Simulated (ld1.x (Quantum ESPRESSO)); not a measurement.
Configuration tests for nitrogen (N) (RRKJ)

```
Element                 : nitrogen (N)
Generator               : ld1.x (Quantum ESPRESSO) 7.5
Type                    : norm-conserving RRKJ (Kleinman–Bylander form)
Functional              : PBE
Relativity              : non-relativistic
Frozen core             : [He]
Valence charge          : 5
Reference configuration : 2s2 2p3
Partial waves           : 2p (bound): rc 1.70 bohr; 2s (bound): rc 0.70 bohr
Local potential         : the s channel
Core correction         : a·sin(br)/r model core inside 0.50 bohr
```

Energies are relative to the spin-unpolarised reference configuration 2s2 2p3; without spin polarisation the order of configurations can differ from experiment.

```tsv
valence configuration	charge	ΔE all-electron (eV)	error AE − PS (meV)
2s2 2p2	+1	13.597	+26
2s2 2p1	+2	42.456	+266
2s2 2p0	+3	89.541	+1184
2s1 2p3	+1	25.345	-45
2s1 2p0	+4	167.310	+1979
2s2 2p2.5	+0.5	5.096	+3.5
2s1 2p4	0	11.477	+2.7
```

Levels in the configuration 2s1 2p0:

```json
{"level": "2s", "all-electron (eV)": "-87.515", "pseudo (eV)": "-86.592"}
```

Timing: the calculation behind this took 1.4 s (wall time) on one thread (processor not recorded).
